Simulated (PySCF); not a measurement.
PySCF input for Be(Me) (CH₃Be), SMILES [Be+][CH3], charge +1, r2SCAN/def2-TZVPD. Geometry: PBE-D3(BJ)/def2-TZVPD. The multiplicity is an assumed one; other spin states were not compared. The isomer is the one that the SMILES or the coordinates give; other isomers of the formula were not compared.

```python
import numpy as np
from pyscf import gto, scf, dft, lo
from pyscf.data import radii
from pyscf.prop.polarizability import rks as pol

mol = gto.M(
    atom='''
    Be    0.00000000   -0.00000000   -1.22949879
    C    -0.00000000    0.00000000    0.42583694
    H     0.90199473   -0.52076690    0.78765785
    H    -0.90199472   -0.52076690    0.78765784
    H     0.00000000    1.04153379    0.78765785
    ''',
    basis='def2-TZVPD',
    charge=1,
    spin=0,
    symmetry=True,
    max_memory=1600,
    verbose=4,
)
mf = dft.RKS(mol, xc='r2scan').density_fit(auxbasis='def2-universal-jkfit')
mf.grids.level = 4
mf.conv_tol = 1e-10
mf.max_cycle = 100
mf.kernel()
mf.analyze()

# [left out here: the lines that compute and print the populations, bond orders and multipoles]
```

Output:

```
PySCF version 2.14.0

[INPUT] verbose = 4
[INPUT] num. atoms = 5
[INPUT] num. electrons = 12
[INPUT] charge = 1
[INPUT] spin (= nelec alpha-beta = 2S) = 0
[INPUT] symmetry True subgroup None
[INPUT] Mole.unit = angstrom
[INPUT] Symbol           X                Y                Z      unit          X                Y                Z       unit  Magmom
[INPUT]  1 Be     0.000000000000   0.000000000000  -1.229498790000 AA    0.000000000000   0.000000000000  -2.323415983584 Bohr   0.0
[INPUT]  2 C      0.000000000000   0.000000000000   0.425836940000 AA    0.000000000000   0.000000000000   0.804715190323 Bohr   0.0
[INPUT]  3 H      0.901994730000  -0.520766900000   0.787657850000 AA    1.704523005501  -0.984106815739   1.488457616364 Bohr   0.0
[INPUT]  4 H     -0.901994720000  -0.520766900000   0.787657840000 AA   -1.704522986604  -0.984106815739   1.488457597466 Bohr   0.0
[INPUT]  5 H      0.000000000000   1.041533790000   0.787657850000 AA    0.000000000000   1.968213612580   1.488457616364 Bohr   0.0

nuclear repulsion = 19.988430419547
point group symmetry = C3v, use subgroup Cs
symmetry origin: [ 1.45363547e-09 -1.45363550e-09  2.90727090e-09]
symmetry axis x: [ 8.66025404e-01  5.00000000e-01 -1.80470558e-09]
symmetry axis y: [ 2.29300769e-09 -3.62194652e-10  1.00000000e+00]
symmetry axis z: [ 5.00000000e-01 -8.66025404e-01 -1.46017361e-09]
num. orbitals of irrep A' = 57
num. orbitals of irrep A" = 29
number of shells = 38
number of NR pGTOs = 116
number of NR cGTOs = 86
basis = def2-TZVPD
ecp = {}


******** <class 'pyscf.df.df_jk.DFSymAdaptedRKS'> ********
method = DFSymAdaptedRKS
initial guess = minao
damping factor = 0
level_shift factor = 0
DIIS = <class 'pyscf.scf.diis.CDIIS'>
diis_start_cycle = 1
diis_space = 8
diis_damp = 0
SCF conv_tol = 1e-10
SCF conv_tol_grad = None
SCF max_cycles = 100
direct_scf = False
XC library pyscf.dft.libxc version 7.1.2
    S. Lehtola, C. Steigemann, M. J. T. Oliveira, and M. A. L. Marques,  SoftwareX 7, 1–5 (2018)
XC functionals = r2scan
    J. W. Furness, A. D. Kaplan, J. Ning, J. P. Perdew, and J. Sun,  J. Phys. Chem. Lett. 11, 8208–8215 (2020)
    J. W. Furness, A. D. Kaplan, J. Ning, J. P. Perdew, and J. Sun,  J. Phys. Chem. Lett. 11, 9248–9248 (2020)
    J. W. Furness, A. D. Kaplan, J. Ning, J. P. Perdew, and J. Sun,  J. Phys. Chem. Lett. 11, 8208–8215 (2020)
    J. W. Furness, A. D. Kaplan, J. Ning, J. P. Perdew, and J. Sun,  J. Phys. Chem. Lett. 11, 9248–9248 (2020)
radial grids:
    Treutler-Ahlrichs [JCP 102, 346 (1995); DOI:10.1063/1.469408] (M4) radial grids

becke partition: Becke, JCP 88, 2547 (1988); DOI:10.1063/1.454033
pruning grids: <function nwchem_prune>
grids dens level: 4
symmetrized grids: True
atomic radii adjust function: <function treutler_atomic_radii_adjust>
small_rho_cutoff = 0
Freeze 0 electrons in irreps []
    12 free electrons in irreps A' A"
Set gradient conv threshold to 1e-05
Initial guess from minao.
tot grids = 103608
init E= -54.500222566375
HOMO (A') = -0.38037191278219  LUMO (A') = -0.150996885828421  gap/eV = 6.24161
cycle= 1 E= -54.2127566014486  delta_E= 0.287  |g|= 0.463  |ddm|= 2.38
HOMO (A') = -0.450383662046869  LUMO (A') = -0.337151480473803  gap/eV = 3.08120
cycle= 2 E= -54.0815712121488  delta_E= 0.131  |g|= 0.769  |ddm|= 1.43
HOMO (A') = -0.535396299246653  LUMO (A') = -0.355827744671393  gap/eV = 4.88631
cycle= 3 E= -54.2759871367878  delta_E= -0.194  |g|= 0.0595  |ddm|= 1.08
HOMO (A') = -0.521474911947006  LUMO (A') = -0.357037922843093  gap/eV = 4.47456
cycle= 4 E= -54.2776270599672  delta_E= -0.00164  |g|= 0.00907  |ddm|= 0.19
HOMO (A') = -0.524439146020153  LUMO (A') = -0.361436735053228  gap/eV = 4.43552
cycle= 5 E= -54.2776527067951  delta_E= -2.56e-05  |g|= 0.00213  |ddm|= 0.0306
HOMO (A') = -0.524885464492355  LUMO (A') = -0.362601496858519  gap/eV = 4.41597
cycle= 6 E= -54.2776545379209  delta_E= -1.83e-06  |g|= 0.000657  |ddm|= 0.00741
HOMO (A') = -0.525040909125169  LUMO (A') = -0.362874342922192  gap/eV = 4.41278
cycle= 7 E= -54.2776546549318  delta_E= -1.17e-07  |g|= 0.000143  |ddm|= 0.00141
HOMO (A') = -0.525048157385285  LUMO (A') = -0.362901876480873  gap/eV = 4.41223
cycle= 8 E= -54.2776546642011  delta_E= -9.27e-09  |g|= 1.64e-05  |ddm|= 0.00024
HOMO (A') = -0.525047464827546  LUMO (A') = -0.362906398249439  gap/eV = 4.41208
cycle= 9 E= -54.2776546643361  delta_E= -1.35e-10  |g|= 1.56e-06  |ddm|= 6.38e-05
HOMO (A') = -0.525047805663341  LUMO (A') = -0.362908061860592  gap/eV = 4.41205
cycle= 10 E= -54.2776546643381  delta_E= -1.96e-12  |g|= 2.14e-07  |ddm|= 1.02e-05
HOMO (A') = -0.525047897639068  LUMO (A') = -0.362908198281266  gap/eV = 4.41205
Extra cycle  E= -54.2776546643377  delta_E= 3.55e-13  |g|= 2.92e-07  |ddm|= 1.13e-06
converged SCF energy = -54.2776546643377
**** SCF Summaries ****
Total Energy =                         -54.277654664337703
Nuclear Repulsion Energy =              19.988430419546997
One-electron Energy =                 -108.362922325283733
[...]
MO #18 (A' #14), energy= 0.0215007368487874 occ= 0
MO #19 (A" #5), energy= 0.0232192609650048 occ= 0
MO #20 (A' #15), energy= 0.0232200833169741 occ= 0
MO #21 (A' #16), energy= 0.0851737950150344 occ= 0
MO #22 (A" #6), energy= 0.0851743895089541 occ= 0
MO #23 (A' #17), energy= 0.10963468915384 occ= 0
MO #24 (A" #7), energy= 0.109635217522645 occ= 0
MO #25 (A' #18), energy= 0.14231662683185 occ= 0
MO #26 (A" #8), energy= 0.142316825689405 occ= 0
MO #27 (A' #19), energy= 0.15084407008011 occ= 0
MO #28 (A" #9), energy= 0.167669794338026 occ= 0
MO #29 (A' #20), energy= 0.167669862288492 occ= 0
MO #30 (A' #21), energy= 0.175357908715028 occ= 0
MO #31 (A" #10), energy= 0.191119131513104 occ= 0
MO #32 (A' #22), energy= 0.193392558603323 occ= 0
MO #33 (A' #23), energy= 0.239380365821679 occ= 0
MO #34 (A' #24), energy= 0.299363239151992 occ= 0
MO #35 (A' #25), energy= 0.321640413161047 occ= 0
MO #36 (A" #11), energy= 0.321640786354764 occ= 0
MO #37 (A" #12), energy= 0.355744431595549 occ= 0
MO #38 (A' #26), energy= 0.355744567586049 occ= 0
MO #39 (A' #27), energy= 0.357680608206373 occ= 0
MO #40 (A" #13), energy= 0.398890376635681 occ= 0
MO #41 (A' #28), energy= 0.398891854279366 occ= 0
MO #42 (A' #29), energy= 0.496480227654833 occ= 0
MO #43 (A" #14), energy= 0.496480394590302 occ= 0
MO #44 (A' #30), energy= 0.498033996024494 occ= 0
MO #45 (A' #31), energy= 0.590312186449055 occ= 0
MO #46 (A" #15), energy= 0.594629028032442 occ= 0
MO #47 (A' #32), energy= 0.594629388319793 occ= 0
MO #48 (A' #33), energy= 0.613214402707614 occ= 0
MO #49 (A" #16), energy= 0.725486485410292 occ= 0
MO #50 (A' #34), energy= 0.725486919319668 occ= 0
MO #51 (A" #17), energy= 0.868005352640577 occ= 0
MO #52 (A' #35), energy= 0.868006530234325 occ= 0
MO #53 (A' #36), energy= 1.02284634540923 occ= 0
MO #54 (A" #18), energy= 1.42140031222897 occ= 0
MO #55 (A' #37), energy= 1.53116482881286 occ= 0
MO #56 (A" #19), energy= 1.53116550696354 occ= 0
MO #57 (A' #38), energy= 1.60065833965553 occ= 0
MO #58 (A' #39), energy= 1.73364340001934 occ= 0
MO #59 (A" #20), energy= 1.73757911339192 occ= 0
MO #60 (A' #40), energy= 1.73757937463004 occ= 0
MO #61 (A' #41), energy= 2.00576814009751 occ= 0
MO #62 (A" #21), energy= 2.10257355564996 occ= 0
MO #63 (A' #42), energy= 2.10257357514044 occ= 0
MO #64 (A' #43), energy= 2.20607938103035 occ= 0
MO #65 (A" #22), energy= 2.31016828847238 occ= 0
MO #66 (A' #44), energy= 2.3101686373294 occ= 0
MO #67 (A' #45), energy= 2.50003038919354 occ= 0
MO #68 (A" #23), energy= 2.5000314527116 occ= 0
MO #69 (A' #46), energy= 2.72470492185893 occ= 0
MO #70 (A' #47), energy= 2.97626050109196 occ= 0
MO #71 (A" #24), energy= 3.0028307973965 occ= 0
MO #72 (A' #48), energy= 3.00283107283159 occ= 0
MO #73 (A' #49), energy= 3.05803076323834 occ= 0
MO #74 (A" #25), energy= 3.05803081938935 occ= 0
MO #75 (A" #26), energy= 3.23563792425937 occ= 0
MO #76 (A" #27), energy= 3.43278788975052 occ= 0
MO #77 (A' #50), energy= 3.43278870648046 occ= 0
MO #78 (A' #51), energy= 3.43568139148596 occ= 0
MO #79 (A' #52), energy= 4.17178293053044 occ= 0
MO #80 (A" #28), energy= 4.17178372609281 occ= 0
MO #81 (A' #53), energy= 4.41065603598659 occ= 0
MO #82 (A' #54), energy= 5.17495520466563 occ= 0
MO #83 (A" #29), energy= 5.17495535426827 occ= 0
MO #84 (A' #55), energy= 5.64136481445039 occ= 0
MO #85 (A' #56), energy= 7.12273139109031 occ= 0
MO #86 (A' #57), energy= 22.0432586085859 occ= 0
 ** Mulliken pop on meta-lowdin orthogonal AOs  **
 ** Mulliken pop  **
pop of  0 Be 1s           1.99982
pop of  0 Be 2s           0.55849
pop of  0 Be 3s           0.00743
pop of  0 Be 4s           0.00007
pop of  0 Be 5s           0.00017
pop of  0 Be 2px          0.01197
pop of  0 Be 2py          0.01197
pop of  0 Be 2pz          0.02408
pop of  0 Be 3px          0.00392
pop of  0 Be 3py          0.00392
pop of  0 Be 3pz          0.00630
pop of  0 Be 4px          0.00000
pop of  0 Be 4py          0.00000
pop of  0 Be 4pz          0.00097
pop of  0 Be 5px          0.00073
pop of  0 Be 5py          0.00073
pop of  0 Be 5pz          0.00250
pop of  0 Be 3dxy         0.00007
pop of  0 Be 3dyz         0.00001
pop of  0 Be 3dz^2        0.00190
pop of  0 Be 3dxz         0.00001
pop of  0 Be 3dx2-y2      0.00007
pop of  1 C 1s            1.99990
pop of  1 C 2s            1.16893
pop of  1 C 3s            0.00212
pop of  1 C 4s            0.00324
pop of  1 C 5s            0.00092
pop of  1 C 6s            0.00026
pop of  1 C 2px           1.19744
pop of  1 C 2py           1.19744
pop of  1 C 2pz           1.31642
pop of  1 C 3px           0.00007
pop of  1 C 3py           0.00007
pop of  1 C 3pz           0.00253
pop of  1 C 4px           0.00011
pop of  1 C 4py           0.00011
pop of  1 C 4pz           0.00376
pop of  1 C 3dxy          0.00119
pop of  1 C 3dyz          0.00068
pop of  1 C 3dz^2         0.00712
pop of  1 C 3dxz          0.00068
pop of  1 C 3dx2-y2       0.00119
pop of  1 C 4dxy          0.00016
pop of  1 C 4dyz          0.00254
pop of  1 C 4dz^2         0.00050
pop of  1 C 4dxz          0.00254
pop of  1 C 4dx2-y2       0.00016
pop of  1 C 5dxy          0.00013
pop of  1 C 5dyz          0.00068
pop of  1 C 5dz^2         0.00214
pop of  1 C 5dxz          0.00068
pop of  1 C 5dx2-y2       0.00013
pop of  1 C 4f-3          0.00107
pop of  1 C 4f-2          0.00002
pop of  1 C 4f-1          0.00005
pop of  1 C 4f+0          0.00153
pop of  1 C 4f+1          0.00005
pop of  1 C 4f+2          0.00002
pop of  1 C 4f+3          0.00000
pop of  2 H 1s            0.80772
pop of  2 H 2s            0.00316
pop of  2 H 3s            0.00262
pop of  2 H 2px           0.00048
pop of  2 H 2py           0.00019
pop of  2 H 2pz           0.00077
pop of  2 H 3px           0.00042
pop of  2 H 3py           0.00033
pop of  2 H 3pz           0.00040
pop of  3 H 1s            0.80772
pop of  3 H 2s            0.00316
pop of  3 H 3s            0.00262
pop of  3 H 2px           0.00048
pop of  3 H 2py           0.00019
pop of  3 H 2pz           0.00077
pop of  3 H 3px           0.00042
pop of  3 H 3py           0.00033
pop of  3 H 3pz           0.00040
pop of  4 H 1s            0.80772
pop of  4 H 2s            0.00316
pop of  4 H 3s            0.00262
pop of  4 H 2px           0.00004
pop of  4 H 2py           0.00063
pop of  4 H 2pz           0.00077
pop of  4 H 3px           0.00028
pop of  4 H 3py           0.00046
pop of  4 H 3pz           0.00040
 [note: PySCF takes these on meta-Lowdin orbitals]
 ** Mulliken atomic charges  **
charge of    0Be =      1.36488
charge of    1C =     -0.91663
charge of    2H =      0.18391
charge of    3H =      0.18391
charge of    4H =      0.18391

WARN: System has nonzero charge 1; the dipole moment is origin-dependent.
Location of origin: [0. 0. 0.]

Dipole moment(X, Y, Z, Debye):  0.00000,  0.00000, -6.35642
Mulliken charges [ 0.5958 -0.0698  0.158   0.158   0.158 ] spin [0. 0. 0. 0. 0.]
lowdin charges [ 1.0521 -0.1547  0.0342  0.0342  0.0342] spin [0. 0. 0. 0. 0.]
meta_lowdin charges [ 1.3649 -0.9166  0.1839  0.1839  0.1839] spin [0. 0. 0. 0. 0.]
IAO charges [ 1.4749 -1.1036  0.2096  0.2096  0.2096] spin [0. 0. 0. 0. 0.]
bond order Be1-C2: Mayer 1.092, Wiberg (Lowdin) 1.071
bond order Be1-H3: Mayer 0.133, Wiberg (Lowdin) 0.179
bond order C2-H3: Mayer 0.935, Wiberg (Lowdin) 0.969
bond order Be1-H4: Mayer 0.133, Wiberg (Lowdin) 0.179
bond order C2-H4: Mayer 0.935, Wiberg (Lowdin) 0.969
bond order H3-H4: Mayer -0.005, Wiberg (Lowdin) 0.127
bond order Be1-H5: Mayer 0.133, Wiberg (Lowdin) 0.179
bond order C2-H5: Mayer 0.935, Wiberg (Lowdin) 0.969
bond order H3-H5: Mayer -0.005, Wiberg (Lowdin) 0.127
bond order H4-H5: Mayer -0.005, Wiberg (Lowdin) 0.127
dipole / D [ 0.      0.     -6.3564] traceless quadrupole (Buckingham) / D A [[-6.0957  0.     -0.    ]
 [ 0.     -6.0957 -0.    ]
 [-0.     -0.     12.1915]]
ESP charges [ 1.4219 -2.0296  0.537   0.537   0.5336]
Isotropic polarizability 27.359329729
Polarizability anisotropy 14.7000103558
```

The run converged.

Cost: roughly 26 core-seconds.
